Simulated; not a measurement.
Program: an electronic-structure code. Geometries: PBE0-D4/def2-TZVP. ΔE: electronic, gas phase. CCSD(T)/CBS is the MP2 limit (def2-TZVPP, def2-QZVPP) plus CCSD(T) − MP2 in def2-TZVPP, frozen cores. Functionals use def2-TZVPP. B3LYP here is the variant with VWN-RPA as its local correlation; programs differ in this. For Ge outer-core shells are correlated without core-valence functions, which leaves a few kJ/mol of doubt a bond. Scalar relativity is left out up to krypton. Each species was taken in one conformer, which may not be the lowest.

Consider the germylene formation by 1,1-elimination: `NB(F)[CH2][GeH3]` → `[GeH2]` + `CB(N)F`.

`NB(F)[CH2][GeH3]`:

Z-matrix (Å, degrees):
```
C
Ge 1 1.965
B 1 1.561 2 111.3
H 1 1.092 2 106.9 3 -123.7
H 1 1.093 2 106.5 3 120.7
H 2 1.540 1 109.7 3 64.7
H 2 1.537 1 110.6 3 -55.4
H 2 1.540 1 110.1 3 -175.8
F 3 1.347 1 118.7 2 81.7
N 3 1.398 1 124.3 2 -96.5
H 10 1.003 3 123.2 1 -1.8
H 10 1.006 3 122.2 1 177.6
```

`[GeH2]`:

Cartesian coordinates in Å:
```
Ge -0.089 -0.729 0.141
H 0.138 0.139 -1.178
H -0.049 0.589 1.037
```

`CB(N)F`:

```xyz
9

C    -0.693    0.707   -0.664
B     0.356    0.179    0.373
N     0.646   -1.170    0.587
F     1.035    1.074    1.117
H    -1.461    1.298   -0.155
H    -1.192   -0.084   -1.226
H    -0.212    1.382   -1.378
H     1.326   -1.475    1.262
H     0.195   -1.912    0.084
```

Is it downhill or uphill in electronic energy at CCSD(T)/CBS, and by how much? (An estimate is asked.)

Computed: Uphill: ΔE = +1.70 eV.

What do these levels give: PBE-D4, r2SCAN-D4, ωB97X-V, B2PLYP, r2SCAN, PBE0, B3LYP, HF/def2-TZVPP, CCSD/def2-TZVPP, MP2/def2-QZVPP, HF/CBS(def2), MP2/CBS(def2)? (Estimate.)

The calculation gave: PBE-D4 1.63, r2SCAN-D4 1.79, ωB97X-V 1.72, B2PLYP 1.55, r2SCAN 1.76, PBE0 1.65, B3LYP 1.33, HF/def2-TZVPP 1.34, CCSD/def2-TZVPP 1.68, MP2/def2-QZVPP 1.89, HF/CBS(def2) 1.33, MP2/CBS(def2) 1.87 eV.

Largest T1 diagnostic among the species: 0.012.

From PBE to PBE0 (25 % exact exchange), in def2-TZVPP and without D4, ΔE moves by +0.11 eV. In def2-TZVPP, CCSD(T) changes the Hartree–Fock value by +0.40 eV (the triples alone add +0.06 eV) and MP2 changes it by +0.58 eV.

Wall-clock times of runs on species here (3 to 12 atoms): PBE-D4/def2-TZVPP single point (3 runs), 0.6 to 3.2 s each on 2 to 4 threads; r2SCAN-D4/def2-TZVPP single point (3 runs), 1.2 to 6 s each on 2 to 4 threads; wB97X-V/def2-TZVPP single point (3 runs), 1.4 to 12 s each on 2 to 4 threads; PBE0-D4/def2-TZVP vibrational analysis (2 runs), 3 to 92 s each on 2 threads. They ran on AMD EPYC 7R13 or Arm Neoverse V1 (where recorded). Some hosts were shared, so the times are rough. The program was a development build.
